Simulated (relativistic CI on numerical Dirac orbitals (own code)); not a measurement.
**Radial parameters of Fm XCV**

Calculated at this level of theory: Dirac-Coulomb-Breit CI, KLI orbitals optimised for each configuration, a model potential for QED, unscaled Slater integrals (own radial code, finite nucleus).

Slater integrals F^k, G^k are unscaled and averaged over j, outside the closed core 1s2; ζ comes from projecting the Hamiltonian with its Breit term on Σ l·s of the shell.

- 2s²2p²: F^2(2p,2p) = 2.0016e+06, ζ(2p) = 3.3137e+07 cm⁻¹; <r>(2p) = 0.04533, <r^2>(2p) = 0.002555 (bohr units).
- 2s2p³: F^2(2p,2p) = 2.001e+06, G^1(2s,2p) = 2.2563e+06, ζ(2p) = 3.3119e+07 cm⁻¹; <r>(2s) = 0.04815, <r^2>(2s) = 0.002814, <r>(2p) = 0.04534, <r^2>(2p) = 0.002557 (bohr units).
- 2p⁴: F^2(2p,2p) = 1.9994e+06, ζ(2p) = 3.3101e+07 cm⁻¹; <r>(2p) = 0.04538, <r^2>(2p) = 0.002561 (bohr units).

Averages of the first 10 configurations, taken without configuration mixing, which lowers the lowest level and can move excited configurations by several eV; other configurations of the list can lie among them:

| Configuration | Parity | States | Average energy above the lowest level (eV) |
| --- | --- | --- | --- |
| 2s²2p² | even | 15 | 8162.2 |
| 2s2p³ | odd | 40 | 12781.2 |
| 2p⁴ | even | 15 | 17495.7 |
| 2s²2p3s | odd | 12 | 26204.7 |
| 2s²2p3p | even | 36 | 27576.4 |
| 2s²2p3d | odd | 60 | 28533.8 |
| 2p³3s | odd | 40 | 35457.8 |
| 2p³3p | even | 120 | 36806.7 |
| 2p³3d | odd | 200 | 37766.3 |
| 2s2p²3s | even | 60 | 30783.2 |

Timing: the calculation behind this needed 0.71 s of wall time on one thread (processor not recorded).
